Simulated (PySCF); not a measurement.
Compound: BGeH5.
Bonds: B1–Ge2. Hydrogens: H3, H4 on B1; H5, H6, H7 on Ge2.

The closed-shell SCF was solved with PySCF and density fitting under several settings on one GFN2-xTB geometry (grid level 2 and gas phase unless stated).

```
                                      settings  basis functions  SCF cycles      E (Eh)  HOMO (eV)  LUMO (eV)  dipole (D)
                                 PBE0/pcSseg-1               83          10  -2104.2688      -8.78      -2.56        0.71
                                PBE0/def2-SVPD               98           9  -2104.2116      -8.73      -2.54        0.68
                                  OLYP/cc-pVTZ              143          10  -2105.4109      -7.33      -3.27        0.60
PBE0/6-31G*, IEF-PCM acetone, start guess vsap               56           9  -2104.2043      -8.53      -2.09        0.91
```

Problem. Estimate the rows for these settings: (1) LDA/pcseg-1; (2) LDA/pcSseg-2, start guess huckel, energy threshold 1e-11 Eh.

Solution. 
| settings | basis functions | SCF cycles | E (Eh) | HOMO (eV) | LUMO (eV) | dipole (D) |
| --- | --- | --- | --- | --- | --- | --- |
| LDA/pcseg-1 | 66 | 10 | -2101.0817 | -7.61 | -3.76 | 0.48 |
| LDA/pcSseg-2, start guess huckel, energy threshold 1e-11 Eh | 169 | 13 | -2101.3739 | -7.58 | -3.79 | 0.50 |

Problem. Over all rows, what range does the HOMO–LUMO gap span?

Solution. From 3.79 eV (LDA/pcSseg-2, start guess huckel, energy threshold 1e-11 Eh) to 6.44 eV (PBE0/6-31G*, IEF-PCM acetone, start guess vsap). The functional of the narrowest has no exact exchange, that of the widest 25 % exact exchange.

Problem. Compare two rows with the functional LDA: LDA/pcSseg-2, start guess huckel, energy threshold 1e-11 Eh and LDA/pcseg-1. Which energy is lower, and by how much?

Solution. LDA/pcSseg-2, start guess huckel, energy threshold 1e-11 Eh (169 functions) lies 0.2922 Eh or 183 kcal/mol below LDA/pcseg-1 (66 functions).

Cycle counts include a coarse-grid stage where the run had one. All basis functions are spherical, in the Pople sets too. The species at its GFN2-xTB geometry.

Timing: 6 timed runs behind this (inputs of 7 atoms) needed 2.2 to 10 s of wall time each (median 3.8 s), on one thread of Arm Neoverse V1. For example: LDA/pcseg-1 NMR shielding, 2.7 s; TDDFT PBE0/def2-SVPD, 3.5 s; PBE0/pcSseg-1 NMR shielding, 4.1 s; OLYP/cc-pVTZ NMR shielding, 9 s; LDA/pcSseg-2 indirect spin-spin coupling, 10 s. The times give a sense of scale, and aren't a controlled comparison. The hosts were shared, so the times are rough.
